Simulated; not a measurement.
Total energies of Ti(OiPr)Cl3 (C₃H₇Cl₃OTi) from the program at PBE-D4/def2-SVP, gas phase (1 Eh = 27.2114 eV = 2625.5 kJ/mol). The reference geometry is relaxed at r2SCAN-D4/def2-SVP.

| state | geometry | energy (Eh) |
| --- | --- | --- |
| charge 0 singlet | reference | -2422.41835 |
| charge -1 doublet | reference | -2422.44104 |
| free Ti atom (triplet) | – | -848.99121 |
| free O atom (triplet) | – | -74.91467 |
| free C atom (triplet) | – | -37.75124 |
| free H atom (doublet) | – | -0.49863 |
| free Cl atom (doublet) | – | -459.79702 |

(1) Work out the vertical electron affinity, to the doublet.

(2) What is the binding energy per atom against free atoms?

(1) E(charge 0 singlet) − E(charge -1 doublet) = -2422.41835 − (-2422.44104) = 0.02269 Eh = 0.62 eV. The basis lacks diffuse functions, which makes affinities too small.

(2) Atoms: 1 × (-848.99121) + 1 × (-74.91467) + 3 × (-37.75124) + 7 × (-0.49863) + 3 × (-459.79702) = -2420.04107 Eh. Binding: -2420.04107 − (-2422.41835) = 2.37728 Eh = 64.69 eV, or 4.31 eV for each of 15 atoms (no zero-point energy, no counterpoise term).

At PBE-D4/def2-SVP the highest occupied level of the charge -1 doublet lies above zero (up to 2.62 eV). By energy differences its removal costs 0.62 eV (vertical, to the charge 0 singlet, at PBE-D4/def2-SVP); self-interaction error and the lack of diffuse functions both raise the level.

Run times: of two timed runs behind this (PBE-D4/def2-SVP single point; inputs of 15 atoms), the shorter took 4.1 s of wall time and the longer 23 s, on 4 threads of Arm Neoverse V1. Launch command: `dft run in.yaml --threads 4 --pin off --events-out ev --progress --plain --max-ram 4787MiB`. The hosts were shared, so the times are rough. The program was a development build.
